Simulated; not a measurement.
Basis-set extrapolation for C3H7FSi, SMILES `C=C(C)[SiH2]F` (PBE0-D4/def2-TZVP geometry, frozen core). Multiplicity 1, RHF reference.

```
                      def2-TZVPP   def2-QZVPP
                 HF  -506.202356  -506.221826
    MP2 correlation    -0.871036    -0.936523
CCSD(T) correlation    -0.949882      not run
```

Energies in hartree. Use E(X) = E(∞) + A·exp(−7.88·√X) for Hartree–Fock and E(X) = E(∞) + B·X^(−2.97) for correlation, with X = 3 and 4, and add CCSD(T) minus MP2 of the smaller set to the MP2 limit.

What is the CCSD(T) energy at the basis-set limit?

HF limit: -506.221826 + (-0.019470) × 0.13774 = -506.22451. MP2 limit: -0.936523 + (-0.065487) × 0.74074 = -0.98503. Higher-order term: -0.949882 − (-0.871036) = -0.07885. Total: -507.28839 hartree, 357.5 kJ/mol below CCSD(T)/def2-TZVPP.

Wall times of runs on this molecule (12 atoms): PBE0-D4/def2-TZVPP single point, 2.2 s; CCSD(T)/def2-TZVPP single point, 2.1 min. They ran on 4 threads of Arm Neoverse V2. The hosts were shared with other jobs. The program was a development build.
